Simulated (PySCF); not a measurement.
**Heteronuclear NMR**

Atoms are numbered as in `[CH3:1][c:2]1[cH:3][n:4][p:5][c:6]([CH3:7])[cH:8]1`. Hydrogens are named by the atom that carries them.

Computed data (PySCF 2.14.0 with density-fitted response routines): PBE0/pcSseg-1 with gauge-including orbitals, coordinates at the GFN2-xTB level. Equivalent nuclei averaged, relativity neglected, a single conformation, gas phase.

(1) Predict the 31P NMR data.

(2) What are the 15N shifts?

## Answers

(1) 
```tsv
atoms	environment	σ (ppm)	δ (ppm)
P5	phosphorus bonded to C, N, in a 6-membered ring	41.9	235.4
```

Shieldings were converted by a linear fit to measured shifts: 31P: δ = 270.09 − 0.828σ (rms 18.1 ppm, 64 shifts vs H3PO4, solution or neat liquid). Occasional misses reach two or three times the rms, and more in compound classes unlike the fitted ones.

On a 600 MHz spectrometer 31P resonates near 242.9 MHz, so 1 ppm is 242.9 Hz.

(2) 
```tsv
atoms	environment	σ (ppm)	δ (ppm)
N4	pyridine-type ring nitrogen	-145.2	-14.3
```

Shieldings were converted by a linear fit to measured shifts: 15N: δ = -148.07 − 0.921σ (rms 6.3 ppm, 71 shifts vs CH3NO2, solution or neat liquid). A few per cent of atoms miss by over 2 rms, more outside the fitted compound classes.

On a 400 MHz spectrometer 15N resonates near 40.5 MHz, so 1 ppm is 40.5 Hz.

Cost: the PBE0/pcSseg-1 NMR shielding run behind this (16 atoms in its input) took 29 s on one thread (processor not recorded).
